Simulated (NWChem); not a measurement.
|  | SMILES | formula | geometry optimised at |
|---|---|---|---|
| A | [SH][Zr]([Cl])([Cl])[Cl] | ZrHSCl3 | PBE0/def2-SVP |
| B | [Ge]([NH2])[Cl] | GeNH2Cl, singlet | PBE-D3(BJ)/def2-SVP |
| C | [OH][Sn][Cl] | SnHOCl, singlet | PBE0/def2-SVP |
| D | [O]=[W](=[O])([Cl])[Br] | WO2BrCl | PBE-D3(BJ)/def2-SVP |

**Question.** Rank by dipole moment, lowest first, as NWChem gives it at PBE/def2-SVP; def2 core potentials past Kr. Flexible species stand in one conformer each, which need not be the lowest.

**Answer.** A (0.78 D), C (1.43 D), D (1.93 D), B (2.91 D)
